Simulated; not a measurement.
Species: Ar I. Configuration: [Ar].

All-electron calculation, Dirac Kohn-Sham, PBE, spin-unpolarised, spherical densities, finite nucleus; Fermi nuclear charge, rms radius 3.4274 fm. Program: a radial shooting solver on a logarithmic mesh with Libxc functionals.

Energy parts (hartree):
| part | energy |
|---|---|
| total | -529.23139 |
| kinetic | 532.42133 |
| electron-nucleus | -1263.23453 |
| Hartree | 232.40604 |
| exchange-correlation | -30.82423 |

Orbitals (lengths in bohr, moments of r in powers of bohr; <r^-3> diverges for s and p1/2; r(max) is where P^2 peaks):
| orbital | occ. | eigenvalue (hartree) | <r> | <r^4> | <r^-3> | r(max) |
|---|---|---|---|---|---|---|
| 1s1/2 | 2 | -114.6572 | 0.08573 | 0.0002523 | - | 0.05606 |
| 2s1/2 | 2 | -10.91254 | 0.4139 | 0.07427 | - | 0.3387 |
| 2p1/2 | 2 | -8.50122 | 0.3751 | 0.06493 | - | 0.2796 |
| 2p3/2 | 4 | -8.41911 | 0.3775 | 0.06638 | 125.3 | 0.2815 |
| 3s1/2 | 2 | -0.89246 | 1.406 | 9.077 | - | 1.176 |
| 3p1/2 | 2 | -0.38169 | 1.657 | 21.81 | - | 1.287 |
| 3p3/2 | 4 | -0.37524 | 1.668 | 22.42 | 9.926 | 1.294 |

The highest occupied level is 3p3/2 at -10.211 eV. For comparison, the ionisation energy in NIST's Atomic Spectra Database is 15.760 eV (measured). In exact Kohn-Sham theory the highest level is minus the ionisation energy, but local and semilocal functionals leave it too shallow, through self-interaction and a potential that decays too fast; potentials with the right tail come closer.

The run behind this took 0.1 s (wall time) on one thread (processor not recorded).
